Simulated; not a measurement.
A nudged elastic band was laid between two geometries of C3H11NSi2 (17 atoms, charge 0, multiplicity 1).

These are results of RHF/STO-3G, not measurements.

* movable images: 7
* climbing image: yes
* spring: 5.0 eV/Å²
* optimiser: quadratic models (default)
* start path: IDPP
* force threshold: 0.03 eV/Å
* iteration limit: 60
* end points: relaxed

First end point:

```xyz
17
Properties=species:S:1:pos:R:3
C -0.288 -1.832 -0.398
C 0.947 -0.943 -0.259
N 2.135 -1.720 0.047
C 0.963 0.373 -0.325
Si -0.461 1.522 -0.588
Si -1.639 1.908 1.290
H -0.192 -2.487 -1.262
H -1.192 -1.247 -0.516
H -0.394 -2.460 0.483
H 2.979 -1.161 -0.142
H 2.182 -2.549 -0.563
H 1.930 0.841 -0.195
H 0.069 2.750 -1.078
H -1.324 1.008 -1.599
H -2.690 2.836 1.040
H -2.228 0.711 1.788
H -0.815 2.450 2.316
```

Last end point:

```xyz
17
Properties=species:S:1:pos:R:3
C 0.587 -0.938 1.549
C 1.203 -0.670 0.176
N 2.292 -1.586 -0.112
C 0.868 0.308 -0.643
Si -0.396 1.633 -0.383
Si -2.497 0.925 -0.766
H 0.107 -1.915 1.566
H -0.154 -0.191 1.808
H 1.363 -0.936 2.310
H 2.504 -1.574 -1.119
H 2.016 -2.549 0.127
H 1.407 0.346 -1.580
H -0.301 2.152 0.941
H -0.085 2.698 -1.275
H -3.424 1.998 -0.636
H -2.631 0.390 -2.078
H -2.879 -0.091 0.156
```

Task: What changes between the two ends?

Result: No bond is made or broken. The dihedral C2–C4–Si5–Si6 goes from 81 to -80°.

Task: What energy profile does the band end with?

Result: It converged. The highest image is number 4 of 0 to 8, 2.8 kcal/mol above the first end and 2.7 kcal/mol above the last; the last end lies 0.1 kcal/mol above the first. A vibrational analysis at the climbing image gives one clearly imaginary mode, 56i cm⁻¹: a first-order saddle point. Limits of this set-up: minimal basis.

| image | path coordinate (Å) | energy (kcal/mol) | dihedral C2–C4–Si5–Si6 (°) |
| --- | --- | --- | --- |
| 0 | 0.00 | 0.0 | 81 |
| 1 | 1.24 | 0.3 | 65 |
| 2 | 2.47 | 1.2 | 47 |
| 3 | 3.71 | 2.3 | 24 |
| 4 | 4.94 | 2.8 | 0 |
| 5 | 6.16 | 2.4 | -24 |
| 6 | 7.38 | 1.3 | -46 |
| 7 | 8.59 | 0.5 | -64 |
| 8 | 9.81 | 0.1 | -80 |

Task: What is the geometry of the highest image?

Result: 
```xyz
17
Properties=species:S:1:pos:R:3
C 0.203 -1.452 0.866
C 1.126 -0.770 -0.141
N 2.369 -1.512 -0.289
C 0.927 0.371 -0.769
Si -0.438 1.623 -0.742
Si -2.227 1.311 0.584
H -0.098 -2.431 0.501
H -0.691 -0.873 1.056
H 0.728 -1.595 1.807
H 2.855 -1.215 -1.147
H 2.168 -2.518 -0.392
H 1.727 0.658 -1.440
H 0.160 2.873 -0.405
H -0.895 1.756 -2.086
H -3.120 2.407 0.419
H -2.939 0.123 0.256
H -1.874 1.245 1.961
```

Task: What are the harmonic wavenumbers there?

Result: 56i, 71, 149, 172, 215, 255, 318, 427, 516, 522, 556, 599, 705, 749, 826, 923, 975, 1034, 1073, 1088, 1181, 1190, 1247, 1254, 1257, 1264, 1404, 1433, 1636, 1736, 1816, 1825, 1987, 2080, 2857, 2861, 2884, 2908, 2910, 3576, 3651, 3732, 3796, 3925, 4121 cm⁻¹.

The band took 14 iterations and about 2.8 core-minutes.

Run time: 2.8 min on 1 CPU thread of a shared host.
